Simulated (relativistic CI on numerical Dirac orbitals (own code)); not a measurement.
**Calculated levels, Mt¹⁹⁺**

Computed by Dirac-Coulomb-Breit CI, orbitals from a KLI potential per configuration, model QED (radiative potential, 1s self-energy scaled to tabulated hydrogen-like ionisation energies), unscaled Slater integrals (own radial code, finite nucleus).

Configuration list (outside the closed core [Xe] 4f14 5d10 6p6): 5f4 6s2, 5f6, 5f5 6s, 5f3 6s2 5g, 5f2 6s2 6d2, 5f3 6s2 6d, 5f3 6s2 7s, 5f3 6s2 6f, 5f2 6s2 7s2, 5f4 7s2. Levels of other configurations are missing.

The lowest level is 5f4 6s2 5I_4, with 51 % of that term; Hund's rules for 5f4 6s2 give 5I with J = 4, in agreement.

```tsv
No.	Configuration	Term	J	E (cm⁻¹)	%	Lifetime (s)	jj configuration (%)
1	5f4 6s2	5I	4	0.0	51		5f5/2^4 (88)
2	5f4 6s2	3F	2	22143.0	35	4.16e+01	5f5/2^4 (96)
3	5f4 6s2	5I	5	37424.5	76	4.57e-04	5f5/2^3 5f7/2 (92)
4	5f4 6s2	5I	4	51788.8	29	4.87e-04	5f5/2^3 5f7/2 (86)
5	5f4 6s2	5F	1	54510.2	64	1.23e-03	5f5/2^3 5f7/2 (97)
6	5f4 6s2	5I	6	54719.6	46	5.81e-03	5f5/2^3 5f7/2 (80)
7	5f4 6s2	3K	7	60443.3	37	2.58e-01	5f5/2^3 5f7/2 (89)
8	5f4 6s2	3G	3	61103.8	41	1.22e-03	5f5/2^3 5f7/2 (97)
9	5f4 6s2	5G	2	62338.4	44	1.11e-03	5f5/2^3 5f7/2 (96)
10	5f4 6s2	3P	0	63850.6	55	3.46e-01	5f5/2^4 (93)
11	5f4 6s2	3M	8	64096.0	28	1.92e+00	5f5/2^3 5f7/2 (94)
12	5f4 6s2	5G	3	64779.1	43	4.35e-04	5f5/2^3 5f7/2 (97)
13	5f4 6s2	3P	2	68767.9	30	2.29e-03	5f5/2^3 5f7/2 (90)
14	5f4 6s2	3G	5	77147.0	27	1.90e-03	5f5/2^3 5f7/2 (87)
15	5f4 6s2	5F	4	87649.9	31	1.74e-03	5f5/2^3 5f7/2 (72)
16	5f4 6s2	5I	6	89151.7	46	2.17e-04	5f5/2^2 5f7/2^2 (85)
17	5f4 6s2	5D	1	97051.1	68	7.87e-04	5f5/2^3 5f7/2 (94)
18	5f4 6s2	5I	7	97350.0	53	4.03e-04	5f5/2^2 5f7/2^2 (82)
19	5f4 6s2	5G	4	101102.4	26	1.06e-03	5f5/2^3 5f7/2 (70)
20	5f4 6s2	3M	8	102995.8	39	5.02e-04	5f5/2^2 5f7/2^2 (86)
21	5f4 6s2	3H	4	105599.4	31	1.90e-04	5f5/2^2 5f7/2^2 (90)
22	5f4 6s2	5F	2	106964.5	34	3.42e-04	5f5/2^2 5f7/2^2 (80)
23	5f4 6s2	5G	5	107384.8	36	6.19e-04	5f5/2^2 5f7/2^2 (55)
24	5f4 6s2	3H	6	107666.7	35	3.41e-03	5f5/2^3 5f7/2 (78)
25	5f4 6s2	3G	3	108678.1	37	3.04e-04	5f5/2^2 5f7/2^2 (88)
26	5f4 6s2	3F	2	109617.7	25	3.56e-04	5f5/2^2 5f7/2^2 (78)
27	5f4 6s2	3I	5	109684.3	28	3.91e-04	5f5/2^2 5f7/2^2 (73)
28	5f4 6s2	5D	3	111634.3	30	9.47e-04	5f5/2^2 5f7/2^2 (57)
29	5f4 6s2	3P	1	113204.3	62	3.62e-04	5f5/2^2 5f7/2^2 (96)
30	5f4 6s2	3M	9	118046.5	71	5.56e-04	5f5/2^2 5f7/2^2 (100)
31	5f4 6s2	3L	8	118737.6	64	9.99e-04	5f5/2^2 5f7/2^2 (96)
32	5f4 6s2	5D	2	118924.4	31	3.90e-04	5f5/2^2 5f7/2^2 (65)
33	5f4 6s2	3F	4	119794.5	47	4.36e-04	5f5/2^2 5f7/2^2 (91)
34	5f4 6s2	3P	0	120792.9	90	1.06e-03	5f5/2^2 5f7/2^2 (98)
35	5f4 6s2	3H	5	121497.3	48	5.26e-04	5f5/2^2 5f7/2^2 (83)
36	5f4 6s2	3F	2	123318.5	40	2.50e-04	5f5/2^2 5f7/2^2 (91)
37	5f4 6s2	3I	6	123930.1	57	6.90e-04	5f5/2^2 5f7/2^2 (94)
38	5f4 6s2	3I	7	129122.9	46	7.20e-04	5f5/2^2 5f7/2^2 (92)
39	5f4 6s2	3F	3	130441.8	37	7.56e-04	5f5/2^2 5f7/2^2 (72)
40	5f4 6s2	3H	6	132409.5	40	6.29e-04	5f5/2^2 5f7/2^2 (74)
41	5f4 6s2	3H	4	134529.1	32	3.06e-04	5f5/2^2 5f7/2^2 (59)
42	5f4 6s2	3M	10	136351.7	57	1.66e-02	5f5/2^2 5f7/2^2 (92)
43	5f4 6s2	3H	4	138432.7	39	4.73e-04	5f5/2^2 5f7/2^2 (94)
44	5f4 6s2	3K	6	139757.5	39	6.03e-04	5f5/2^2 5f7/2^2 (83)
45	5f4 6s2	3H	5	144091.6	51	6.69e-04	5f5/2^2 5f7/2^2 (82)
46	5f4 6s2	3K	7	144104.5	57	1.57e-04	5f5/2 5f7/2^3 (88)
47	5f4 6s2	3I	5	145101.1	41	5.63e-04	5f5/2^2 5f7/2^2 (59)
48	5f4 6s2	3G	3	145571.2	36	7.50e-04	5f5/2^2 5f7/2^2 (81)
49	5f4 6s2	3G	4	145632.0	53	4.02e-04	5f5/2^2 5f7/2^2 (78)
50	5f4 6s2	3F	2	148832.5	37	3.50e-04	5f5/2^2 5f7/2^2 (78)
51	5f4 6s2	5I	8	149382.3	39	2.31e-04	5f5/2 5f7/2^3 (75)
52	5f4 6s2	5D	3	150225.3	29	4.29e-04	5f5/2^2 5f7/2^2 (70)
53	5f4 6s2	5D	0	153744.3	51	1.60e-04	5f5/2^2 5f7/2^2 (87)
54	5f4 6s2	1L	8	155020.5	54	1.19e-03	5f5/2^2 5f7/2^2 (90)
55	5f4 6s2	3K	7	157784.3	62	7.82e-04	5f5/2^2 5f7/2^2 (95)
56	5f4 6s2	3F	3	162708.5	49	2.83e-04	5f5/2^2 5f7/2^2 (53)
57	5f4 6s2	3G	4	163856.5	50	2.02e-04	5f5/2 5f7/2^3 (61)
58	5f4 6s2	3H	5	163904.4	46	4.47e-04	5f5/2^2 5f7/2^2 (64)
59	5f4 6s2	3H	6	164115.8	41	6.09e-04	5f5/2^2 5f7/2^2 (56)
60	5f4 6s2	3D	1	164641.0	53	1.73e-04	5f5/2 5f7/2^3 (93)
61	5f4 6s2	3P	2	164819.0	40	2.23e-04	5f5/2 5f7/2^3 (85)
62	5f4 6s2	3L	9	166239.2	71	3.71e-04	5f5/2 5f7/2^3 (100)
63	5f4 6s2	3G	4	167202.8	29	3.86e-04	5f5/2^2 5f7/2^2 (58)
64	5f4 6s2	3I	5	168988.9	31	1.68e-04	5f5/2 5f7/2^3 (82)
65	5f4 6s2	3F	3	169846.8	43	2.35e-04	5f5/2 5f7/2^3 (67)
66	5f4 6s2	3H	6	171181.5	41	3.67e-04	5f5/2 5f7/2^3 (55)
67	5f4 6s2	3F	2	172682.6	29	4.68e-04	5f5/2^2 5f7/2^2 (65)
68	5f4 6s2	3P	1	174706.3	54	2.44e-04	5f5/2^2 5f7/2^2 (76)
69	5f4 6s2	3I	7	179101.9	46	3.20e-04	5f5/2 5f7/2^3 (95)
70	5f4 6s2	3F	4	180182.0	27	2.43e-04	5f5/2 5f7/2^3 (56)
```

Energies count from the lowest computed level; lifetimes are radiative, by E1, M1, E2, M2 decay to levels of this space only. Filled j subshells are mostly left out of the jj labels.

The mean weight of the leading LS term, summed over parents, in these 70 levels is 44 %, and that of the leading jj configuration (from the same eigenvectors) 81 %, so jj coupling describes them better and the LS labels are nominal.

At this charge energies of transitions that change n are usually good to better than 1 %, and those within a shell (Δn = 0) to a few per cent. Terms inside the open d or f shell come out 10 to 20 % too wide with unscaled integrals.

LS names give the leading component of a level, which can be under half, so a name can repeat, a term be missing and a line seem to break the LS rules.

Time and hardware: the run behind this took 4 s (wall time) on one thread (processor not recorded).
